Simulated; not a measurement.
Geometry (Å), basis def2-TZVP:
```xyz
2

Cs     0.00091    -0.00272    -3.97381
F      0.03161     0.03362     3.98359
```

Output of a run of the program:

```
Functional definition: B3LYP
integrals: 0.01 GiB planned
474 factors; their error is unknown
mean field: 0.12 GiB planned
mean field evaluation 1: about -3259.5446 eV, gradient 5.3e1 eV
mean field evaluation 2: about -2893.8328 eV, gradient 1.5e2 eV
mean field evaluation 4: about -3263.0877 eV, gradient 2.0e1 eV
mean field evaluation 8: about -3263.0876 eV, gradient 2.0e1 eV
mean field evaluation 16: about -3264.4435 eV, gradient 1.4e-1 eV
mean field evaluation 32: about -3264.2371 eV, gradient 8.3e0 eV
mean field evaluation 64: about -3264.4572 eV, gradient 1.2e-4 eV
mean field evaluation 96: about -3264.4572 eV, gradient 3.9e-6 eV
mean field -3264.45722521 eV, -119.9665902980 hartree, gradient 7.3e-10 eV, S^2 0.000000; 5 other end points of the search recorded, 0 dependent functions left out
the calculation of the forces begins
reference -3264.45746197 eV, -119.9665989987 hartree; 9, 9 occupied and 51, 51 virtual orbitals, 474 factors
relax step   1: F+E_penalty+E_count = -3264.45781552 eV  Δ(F+E_penalty+E_count) = +0.000e0 eV  max|allowed force component| = 1.507e-1 eV/Å  Δτ_max = 0.0000 Å  (381 SCF iters, accepted)
these checks for a lower state are left out or cut short: starts, cluster_reference, orbital_swaps, neighbouring_geometries, increment
integrals: 0.01 GiB planned
474 factors; their error is unknown
mean field: 0.12 GiB planned
mean field evaluation 128: about -3264.5209 eV, gradient 5.3e-4 eV
mean field -3264.52087395 eV, -119.9689293460 hartree, gradient 3.2e-9 eV, S^2 0.000000; 0 other end points of the search recorded, 0 dependent functions left out
the calculation of the forces begins
reference -3264.52111684 eV, -119.9689382719 hartree; 9, 9 occupied and 51, 51 virtual orbitals, 474 factors
relax step   2: F+E_penalty+E_count = -3264.52170227 eV  Δ(F+E_penalty+E_count) = -6.389e-2 eV  max|allowed force component| = 1.773e-1 eV/Å  Δτ_max = 0.1950 Å  (106 SCF iters, accepted)
these checks for a lower state are left out or cut short: starts, cluster_reference, orbital_swaps, neighbouring_geometries, increment
integrals: 0.01 GiB planned
474 factors; their error is unknown
mean field: 0.12 GiB planned
mean field -3264.59562948 eV, -119.9716765612 hartree, gradient 5.6e-6 eV, S^2 0.000000; 0 other end points of the search recorded, 0 dependent functions left out
the calculation of the forces begins
reference -3264.59587962 eV, -119.9716857534 hartree; 9, 9 occupied and 51, 51 virtual orbitals, 474 factors
relax step   3: F+E_penalty+E_count = -3264.59681362 eV  Δ(F+E_penalty+E_count) = -7.511e-2 eV  max|allowed force component| = 2.090e-1 eV/Å  Δτ_max = 0.1950 Å  (46 SCF iters, accepted)
these checks for a lower state are left out or cut short: starts, cluster_reference, orbital_swaps, neighbouring_geometries, increment
integrals: 0.01 GiB planned
474 factors; their error is unknown
mean field: 0.12 GiB planned
mean field evaluation 160: about -3264.6839 eV, gradient 9.8e-5 eV
mean field -3264.68393540 eV, -119.9749217437 hartree, gradient 6.0e-6 eV, S^2 0.000000; 0 other end points of the search recorded, 0 dependent functions left out
the calculation of the forces begins
reference -3264.68418956 eV, -119.9749310839 hartree; 9, 9 occupied and 51, 51 virtual orbitals, 474 factors
relax step   4: F+E_penalty+E_count = -3264.68566220 eV  Δ(F+E_penalty+E_count) = -8.885e-2 eV  max|allowed force component| = 2.481e-1 eV/Å  Δτ_max = 0.1950 Å  (45 SCF iters, accepted)
these checks for a lower state are left out or cut short: starts, cluster_reference, orbital_swaps, neighbouring_geometries, increment
integrals: 0.01 GiB planned
474 factors; their error is unknown
mean field: 0.12 GiB planned
mean field -3264.78906412 eV, -119.9787851529 hartree, gradient 6.0e-6 eV, S^2 0.000000; 0 other end points of the search recorded, 0 dependent functions left out
the calculation of the forces begins
reference -3264.78932254 eV, -119.9787946496 hartree; 9, 9 occupied and 51, 51 virtual orbitals, 474 factors
relax step   5: F+E_penalty+E_count = -3264.79163500 eV  Δ(F+E_penalty+E_count) = -1.060e-1 eV  max|allowed force component| = 2.974e-1 eV/Å  Δτ_max = 0.1950 Å  (44 SCF iters, accepted)
[...]
mean field -3265.07025128 eV, -119.9891185906 hartree, gradient 1.7e-5 eV, S^2 0.000000; 0 other end points of the search recorded, 0 dependent functions left out
the calculation of the forces begins
reference -3265.07051402 eV, -119.9891282460 hartree; 9, 9 occupied and 51, 51 virtual orbitals, 474 factors
relax step   7: F+E_penalty+E_count = -3265.07629771 eV  Δ(F+E_penalty+E_count) = -1.567e-1 eV  max|allowed force component| = 4.461e-1 eV/Å  Δτ_max = 0.1950 Å  (37 SCF iters, accepted)
these checks for a lower state are left out or cut short: starts, cluster_reference, orbital_swaps, neighbouring_geometries, increment
integrals: 0.01 GiB planned
474 factors; their error is unknown
mean field: 0.12 GiB planned
mean field -3265.26140351 eV, -119.9961433051 hartree, gradient 1.3e-5 eV, S^2 0.000000; 0 other end points of the search recorded, 0 dependent functions left out
the calculation of the forces begins
reference -3265.26166561 eV, -119.9961529373 hartree; 9, 9 occupied and 51, 51 virtual orbitals, 474 factors
relax step   8: F+E_penalty+E_count = -3265.27086650 eV  Δ(F+E_penalty+E_count) = -1.946e-1 eV  max|allowed force component| = 5.562e-1 eV/Å  Δτ_max = 0.1950 Å  (34 SCF iters, accepted)
these checks for a lower state are left out or cut short: starts, cluster_reference, orbital_swaps, neighbouring_geometries, increment
integrals: 0.01 GiB planned
474 factors; their error is unknown
mean field: 0.12 GiB planned
mean field -3265.49900907 eV, -120.0048751488 hartree, gradient 1.6e-5 eV, S^2 0.000000; 0 other end points of the search recorded, 0 dependent functions left out
the calculation of the forces begins
reference -3265.49926864 eV, -120.0048846877 hartree; 9, 9 occupied and 51, 51 virtual orbitals, 474 factors
relax step   9: F+E_penalty+E_count = -3265.51375951 eV  Δ(F+E_penalty+E_count) = -2.429e-1 eV  max|allowed force component| = 6.941e-1 eV/Å  Δτ_max = 0.1950 Å  (38 SCF iters, accepted)
these checks for a lower state are left out or cut short: starts, cluster_reference, orbital_swaps, neighbouring_geometries, increment
integrals: 0.01 GiB planned
474 factors; their error is unknown
mean field: 0.12 GiB planned
mean field evaluation 224: about -3265.7935 eV, gradient 4.3e-4 eV
mean field -3265.79349966 eV, -120.0156974781 hartree, gradient 2.6e-5 eV, S^2 0.000000; 0 other end points of the search recorded, 0 dependent functions left out
the calculation of the forces begins
reference -3265.79375602 eV, -120.0157068991 hartree; 9, 9 occupied and 51, 51 virtual orbitals, 474 factors
relax step  10: F+E_penalty+E_count = -3265.81574700 eV  Δ(F+E_penalty+E_count) = -3.020e-1 eV  max|allowed force component| = 8.587e-1 eV/Å  Δτ_max = 0.1950 Å  (37 SCF iters, accepted)
these checks for a lower state are left out or cut short: starts, cluster_reference, orbital_swaps, neighbouring_geometries, increment
integrals: 0.01 GiB planned
474 factors; their error is unknown
mean field: 0.12 GiB planned
mean field -3266.15552722 eV, -120.0290017455 hartree, gradient 5.7e-5 eV, S^2 0.000000; 0 other end points of the search recorded, 0 dependent functions left out
the calculation of the forces begins
reference -3266.15577899 eV, -120.0290109979 hartree; 9, 9 occupied and 51, 51 virtual orbitals, 474 factors
relax step  11: F+E_penalty+E_count = -3266.18622430 eV  Δ(F+E_penalty+E_count) = -3.705e-1 eV  max|allowed force component| = 1.043e0 eV/Å  Δτ_max = 0.1950 Å  (33 SCF iters, accepted)
these checks for a lower state are left out or cut short: starts, cluster_reference, orbital_swaps, neighbouring_geometries, increment
integrals: 0.01 GiB planned
474 factors; their error is unknown
mean field: 0.12 GiB planned
mean field -3266.59583214 eV, -120.0451826531 hartree, gradient 2.9e-5 eV, S^2 0.000000; 0 other end points of the search recorded, 0 dependent functions left out
the calculation of the forces begins
reference -3266.59607644 eV, -120.0451916308 hartree; 9, 9 occupied and 51, 51 virtual orbitals, 474 factors
relax step  12: F+E_penalty+E_count = -3266.62421976 eV  Δ(F+E_penalty+E_count) = -4.380e-1 eV  max|allowed force component| = 1.195e0 eV/Å  Δτ_max = 0.1950 Å  (32 SCF iters, accepted)
these checks for a lower state are left out or cut short: starts, cluster_reference, orbital_swaps, neighbouring_geometries, increment
integrals: 0.01 GiB planned
474 factors; their error is unknown
mean field: 0.12 GiB planned
mean field -3267.12096268 eV, -120.0644808442 hartree, gradient 2.8e-5 eV, S^2 0.000000; 0 other end points of the search recorded, 0 dependent functions left out
the calculation of the forces begins
reference -3267.12120687 eV, -120.0644898182 hartree; 9, 9 occupied and 51, 51 virtual orbitals, 474 factors
relax step  13: F+E_penalty+E_count = -3267.14004084 eV  Δ(F+E_penalty+E_count) = -5.158e-1 eV  max|allowed force component| = 1.448e0 eV/Å  Δτ_max = 0.1950 Å  (33 SCF iters, accepted)
these checks for a lower state are left out or cut short: starts, cluster_reference, orbital_swaps, neighbouring_geometries, increment
integrals: 0.01 GiB planned
474 factors; their error is unknown
mean field: 0.12 GiB planned
mean field -3267.70602048 eV, -120.0859813219 hartree, gradient 7.9e-5 eV, S^2 0.000000; 0 other end points of the search recorded, 0 dependent functions left out
the calculation of the forces begins
reference -3267.70627125 eV, -120.0859905377 hartree; 9, 9 occupied and 51, 51 virtual orbitals, 474 factors
relax step  14: F+E_penalty+E_count = -3267.72584608 eV  Δ(F+E_penalty+E_count) = -5.858e-1 eV  max|allowed force component| = 1.493e0 eV/Å  Δτ_max = 0.1950 Å  (31 SCF iters, accepted)
these checks for a lower state are left out or cut short: starts, cluster_reference, orbital_swaps, neighbouring_geometries, increment
integrals: 0.01 GiB planned
474 factors; their error is unknown
mean field: 0.12 GiB planned
mean field evaluation 256: about -3268.0453 eV, gradient 7.7e0 eV
mean field -3268.16879621 eV, -120.1029880164 hartree, gradient 1.1e-5 eV, S^2 0.000000; 0 other end points of the search recorded, 0 dependent functions left out
the calculation of the forces begins
reference -3268.16904025 eV, -120.1029969847 hartree; 9, 9 occupied and 51, 51 virtual orbitals, 474 factors
relax step  15: F+E_penalty+E_count = -3268.18935227 eV  Δ(F+E_penalty+E_count) = -4.635e-1 eV  max|allowed force component| = 5.921e-1 eV/Å  Δτ_max = 0.1950 Å  (34 SCF iters, accepted)
these checks for a lower state are left out or cut short: starts, cluster_reference, orbital_swaps, neighbouring_geometries, increment
integrals: 0.01 GiB planned
474 factors; their error is unknown
mean field: 0.12 GiB planned
mean field -3268.07265173 eV, -120.0994547718 hartree, gradient 1.4e-5 eV, S^2 0.000000; 0 other end points of the search recorded, 0 dependent functions left out
the calculation of the forces begins
reference -3268.07290506 eV, -120.0994640816 hartree; 9, 9 occupied and 51, 51 virtual orbitals, 474 factors
relax step  16: F+E_penalty+E_count = -3268.09345314 eV  Δ(F+E_penalty+E_count) = +9.590e-2 eV  max|allowed force component| = 1.718e0 eV/Å  Δτ_max = 0.1282 Å  (32 SCF iters, rejected (line search))
these checks for a lower state are left out or cut short: starts, cluster_reference, orbital_swaps, neighbouring_geometries, increment
integrals: 0.01 GiB planned
474 factors; their error is unknown
mean field: 0.12 GiB planned
mean field -3268.19718379 eV, -120.1040312408 hartree, gradient 1.7e-5 eV, S^2 0.000000; 0 other end points of the search recorded, 0 dependent functions left out
the calculation of the forces begins
reference -3268.19742787 eV, -120.1040402104 hartree; 9, 9 occupied and 51, 51 virtual orbitals, 474 factors
relax step  17: F+E_penalty+E_count = -3268.21786369 eV  Δ(F+E_penalty+E_count) = -2.851e-2 eV  max|allowed force component| = 1.289e-1 eV/Å  Δτ_max = 0.0551 Å  (31 SCF iters, accepted)
these checks for a lower state are left out or cut short: starts, cluster_reference, orbital_swaps, neighbouring_geometries, increment
integrals: 0.01 GiB planned
474 factors; their error is unknown
mean field: 0.12 GiB planned
mean field evaluation 288: about -3268.1982 eV, gradient 3.8e-6 eV
mean field -3268.19824690 eV, -120.1040703091 hartree, gradient 3.8e-6 eV, S^2 0.000000; 0 other end points of the search recorded, 0 dependent functions left out
the calculation of the forces begins
reference -3268.19849057 eV, -120.1040792639 hartree; 9, 9 occupied and 51, 51 virtual orbitals, 474 factors
relax step  18: F+E_penalty+E_count = -3268.21890962 eV  Δ(F+E_penalty+E_count) = -1.046e-3 eV  max|allowed force component| = 4.758e-3 eV/Å  Δτ_max = 0.0085 Å  (29 SCF iters, accepted)
these checks for a lower state are left out or cut short: starts, cluster_reference, orbital_swaps, neighbouring_geometries, increment
integrals: 0.01 GiB planned
474 factors; their error is unknown
mean field: 0.12 GiB planned
mean field -3268.19824774 eV, -120.1040703402 hartree, gradient 1.9e-5 eV, S^2 0.000000; 0 other end points of the search recorded, 0 dependent functions left out
the calculation of the forces begins
reference -3268.19849143 eV, -120.1040792955 hartree; 9, 9 occupied and 51, 51 virtual orbitals, 474 factors
relax step  19: F+E_penalty+E_count = -3268.21891111 eV  Δ(F+E_penalty+E_count) = -1.493e-6 eV  max|allowed force component| = 6.774e-6 eV/Å  Δτ_max = 0.0003 Å  (21 SCF iters, accepted)
integrals: 0.01 GiB planned
474 factors; their error is unknown
mean field: 0.12 GiB planned
mean field -3268.19824774 eV, -120.1040703402 hartree, gradient 1.9e-5 eV, S^2 0.000000; 1 other end points of the search recorded, 0 dependent functions left out
the calculation of the forces begins
reference -3268.19849143 eV, -120.1040792955 hartree; 9, 9 occupied and 51, 51 virtual orbitals, 474 factors
Total energy: -3268.21915480 eV, -120.1048386603 hartree
Atom 0 at     0.011624     0.009962    -1.196956 Å, force    -0.000000    -0.000000    -0.000007 eV/Å
Atom 1 at     0.020897     0.020937     1.206736 Å, force     0.000000     0.000000     0.000007 eV/Å
Dipole moment:    -0.006427    -0.007606    -1.665877 e Å
```

**Question.** Write an input that produces this run.

**Answer.** Several could match; the one computed here: 
Input:
```yaml
crystal:
  periodic: [false, false, false]
  atoms:
    - {symbol: Cs, position_ang: [0.00091057, -0.00271699, -3.97381055]}
    - {symbol: F, position_ang: [0.03161022, 0.03361620, 3.98359145]}
basis:
  gaussian:
    orbitals: def2-TZVP
hamiltonian:
  xc: b3lyp
  dispersion: d3bj
relax: {f_tol: 0.002, max_steps: 150}
```
